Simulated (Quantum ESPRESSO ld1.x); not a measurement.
Values are calculated unless marked as measured or tabulated.
The aim is the lawrencium ion Lr2+ in [Rn] 5f14 7s1. This ld1.x (Quantum ESPRESSO 7.5) run was made with `OMP_NUM_THREADS=1 ld1.x < ld1.in > ld1.out`. Can the result be used? Name any fault.

```
 &input
    zed=103.0,
    iswitch=1,
    rel=0,
    dft='PZ',
    config='[Rn] 5f14 7s1',
    dx=0.001,
    prefix='ld1',
    max_out_wfc=37,
    file_charge='ld1.rho',
 /
```

Output (excerpt):

```
     Program LD1 v.7.5 starts

 %%%%%%%%%%%%%%%%%%%%%%%%%%%%%%%%%%%%%%%%%%%%%%%%%%%%%%%%%%%%%%%%%%%%%%%%%%%%%%
     Error in routine do_mesh (1):
     ndmx is too small
 %%%%%%%%%%%%%%%%%%%%%%%%%%%%%%%%%%%%%%%%%%%%%%%%%%%%%%%%%%%%%%%%%%%%%%%%%%%%%%

     stopping ...
```

Answer. No (refused). The line at issue: dx=0.001. The program stops in do_mesh with "ndmx is too small": the mesh holds 3500 points at most, so dx, xmin and rmax must fit that. The sound input gives -33550.8313 hartree.
